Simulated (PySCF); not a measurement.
# Unknown compound

The spectra below were simulated for a compound C₇H₁₀F₂O₄.

1H NMR (400 MHz, computed): δ 4.04 (q, J = 8.1 Hz, 4H), 1.46 (t, J = 8.1 Hz, 6H).

13C{1H} NMR (computed): δ 169.7 (t, J = 31.3 Hz), 96.6 (t, J = 323.2 Hz), 58.0, 15.6.

Level of theory: structure optimised with PBE0-D3(BJ)/def2-SVP, J: B3LYP/pcJ-1 (spin–dipole term only in couplings to heteroatoms), NMR shieldings at HF/pcSseg-1/GIAO, in PySCF 2.14 (single conformer, non-relativistic, rapidly exchanging positions averaged, in vacuum).

Shifts are taken against calculated references (same method and geometry level): 1H and 13C against TMS.

What is the structure?

Results:


- The formula gives 2 degrees of unsaturation (no ring in the answer).
- 4 carbon signals for 7 carbons: some carbons are equivalent by symmetry or fast rotation.
- Carbon types of the structure: 3 × C, 2 × CH2, 2 × CH3, which accounts for all hydrogens.
- δC 169.7: ester carbonyl carbon; lone-pair donation from the attached heteroatom keeps it upfield of a ketone carbonyl.
- δC 96.6: fully substituted sp3 carbon bonded to 2 F, α to a carbonyl; 2 electronegative neighbours deshield it.
- δC 58.0: sp3 CH2 bonded to O; the inductive effect lowers its shielding.
- δC 15.6: methyl carbon; aliphatic region, no heteroatom directly attached.
- δH 4.04: hydrogen on an sp3 CH2 bonded to O; its carbon carries O, which withdraws density.
- δH 1.46: hydrogen on a methyl carbon.
- The protons at 1.46 and 4.04 share a coupling of 8.1 Hz (vicinal).

The compound is CF2(COOEt)2 (CCOC(=O)C(F)(F)C(=O)OCC).

This is the structure that produced the data.

C–F couplings over four or more bonds (about 3 Hz to the para carbon of a fluoroarene) are left out. Common functionals overestimate the size of one-bond C–F couplings by tens of Hz; these are unscaled. Multiplet labels drop couplings under 1 Hz and merge nearly equal ones. Unscaled 3J(H,H) at this level run about 10 % above measured values. Shifts are as computed. Against solution values, carbons near 30 ppm lie about -0 ppm off and those near 130 ppm about +7 ppm (rms about the fit 1.9 ppm; single classes can miss by 10 ppm). Of 1328 compounds with measured shifts, 309 miss one by over three times the rms of a fit or turn the order of signals round; such compounds aren't used in these exercises. Signals without a measured value on file couldn't be tested in this way.

Wall-clock times with 23 atoms in the input: HF/pcSseg-1 NMR shielding, 26 s; B3LYP/pcJ-1 indirect spin-spin coupling, 2.7 min. They ran on 2 threads of Intel Xeon Platinum 8488C. Each time covers all that its run computed. The hosts were shared with other jobs, which can slow a run.
